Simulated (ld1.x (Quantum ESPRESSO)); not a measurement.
Debugging a pseudopotential input (Np, ld1.x (Quantum ESPRESSO) 7.5)

Command:

```bash
ld1.x < Np.in > Np.out
```

Input:

```
&input
   title='Np', zed=93., rel=2, dft='PZ', iswitch=3, isic=1,
   config='[Rn] 5f3 6d2 7s2 7p0', rel_dist='average',
   nld=7, rlderiv=2.95, eminld=-6.0, emaxld=5.0, deld=0.02
 /
 &inputp
   pseudotype=2, tm=.false., lloc=2,
   nlcc=.false.,
   file_pseudopw='Np.UPF', file_wfcaegen='ae.wfc', file_wfcncgen='nc.wfc', file_beta='beta', file_chi='chi'
 /
4
6S  1  0   2.00   0.00  2.15  2.15  0.0
6P  2  1   6.00   0.00  2.45  2.45  0.0
5F  4  3   3.00   0.00  1.40  1.40  0.0
6D  3  2   2.00   0.00  2.70  2.70  0.0
 &test
   configts(1)='5f3 6s2 6p6 6d2 7s2 7p0'
 /
```

This is an input that runs to its end, with one change: self-interaction correction asked for in a generation. The unchanged file is no sound one. The potential misses its own reference levels by up to 1.0 eV.

Question: How does the run end?

Answer: The program refuses the input: "ld1_readin: SIC available with all-electron only".

```
Program LD1 v.7.5

 %%%%%%%%%%%%%%%%%%%%%%%%%%%%%%%%%%%%%%%%%%%%%%%%%%%%%%%%%%%%%%%%%%%%%%%%%%%%%%
     Error in routine ld1_readin (1):
     SIC available with all-electron only
 %%%%%%%%%%%%%%%%%%%%%%%%%%%%%%%%%%%%%%%%%%%%%%%%%%%%%%%%%%%%%%%%%%%%%%%%%%%%%%

     stopping ...
```
